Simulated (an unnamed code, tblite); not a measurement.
Cost and result up the ladder for [V(NH3)4(mal)]+ (C₃H₁₄N₄O₄V⁺) (26 atoms). The state is a triplet with charge 1. Geometry: PBE-D4/def2-SVP.

```csv
atom,x (Å),y (Å),z (Å)
V1,-0.1177,-0.4824,0.0761
N2,0.6990,0.8544,1.6204
H3,0.8692,0.5111,2.5766
H4,0.0794,1.6800,1.7211
H5,1.6038,1.2412,1.2921
N6,-0.9198,-1.7004,-1.5400
H7,-0.2278,-1.6337,-2.3034
H8,-1.7482,-1.1879,-1.8822
H9,-1.1903,-2.6915,-1.4671
O10,1.1525,0.1318,-1.1765
C11,1.4322,1.4539,-1.1670
O12,2.4920,1.9002,-0.7707
C13,0.2330,2.3197,-1.5740
C14,-0.8747,2.1205,-0.5308
O15,-1.2380,2.9792,0.2498
O16,-1.3304,0.8490,-0.4853
H17,-0.1358,1.9936,-2.5678
H18,0.5327,3.3810,-1.5984
N19,-1.6713,-1.1666,1.5049
H20,-1.4655,-1.1466,2.5148
H21,-2.1301,-2.0738,1.3354
H22,-2.3977,-0.4467,1.3531
N23,1.3499,-2.0397,0.6661
H24,2.1747,-1.7437,0.1175
H25,1.1618,-3.0147,0.3897
H26,1.6669,-2.0880,1.6458
```

The unnamed code on 2 threads of AMD EPYC 7R13 on a shared host and a share (18 GiB) of an NVIDIA H100 80GB HBM3; xTB runs through tblite. Times are rough, summed over both states, and most runs start from the orbitals of an earlier one. ωB97X-V/def2-TZVP serves as the yardstick here, not as an exact answer. The other state is a doublet, and no other spin of it was run.

The xTB rows come from tblite. Single mean-field runs in def2-TZVP are fitted with def2-universal-jkfit.

Run but left out: B97M-V/def2-TZVP (charge +2 doublet: ⟨S²⟩ 1.07, where a pure state has 0.75).

Raw xTB energies of ions are shifted by several eV, and xTB has no spin-polarisation term.

```json
{"level": "GFN2-xTB", "functions": "67", "wall time": "–", "vertical IE (eV)": "15.93", "difference from ωB97X-V/def2-TZVP (eV)": "3.59", "remarks": "–"}
{"level": "GFN1-xTB", "functions": "81", "wall time": "–", "vertical IE (eV)": "17.19", "difference from ωB97X-V/def2-TZVP (eV)": "4.85", "remarks": "–"}
{"level": "PBE-D4/def2-TZVP", "functions": "470", "wall time": "19 s", "vertical IE (eV)": "10.97", "difference from ωB97X-V/def2-TZVP (eV)": "-1.36", "remarks": "spin-contaminated (⟨S²⟩ 0.92) (+2 doublet)"}
{"level": "r2SCAN-D4/def2-TZVP", "functions": "470", "wall time": "21 s", "vertical IE (eV)": "11.37", "difference from ωB97X-V/def2-TZVP (eV)": "-0.97", "remarks": "spin-contaminated (⟨S²⟩ 1.03) (+2 doublet)"}
{"level": "r2SCAN0-D4/def2-TZVP", "functions": "470", "wall time": "29 s", "vertical IE (eV)": "12.36", "difference from ωB97X-V/def2-TZVP (eV)": "0.02", "remarks": "spin-contaminated (⟨S²⟩ 0.93) (+2 doublet)"}
{"level": "PBE0-D4/def2-TZVP (with forces)", "functions": "470", "wall time": "36 s", "vertical IE (eV)": "12.04", "difference from ωB97X-V/def2-TZVP (eV)": "-0.30", "remarks": "spin-contaminated (⟨S²⟩ 0.87) (+2 doublet)"}
{"level": "ωB97X-V/def2-TZVP", "functions": "470", "wall time": "48 s", "vertical IE (eV)": "12.34", "difference from ωB97X-V/def2-TZVP (eV)": "0.00", "remarks": "–"}
```
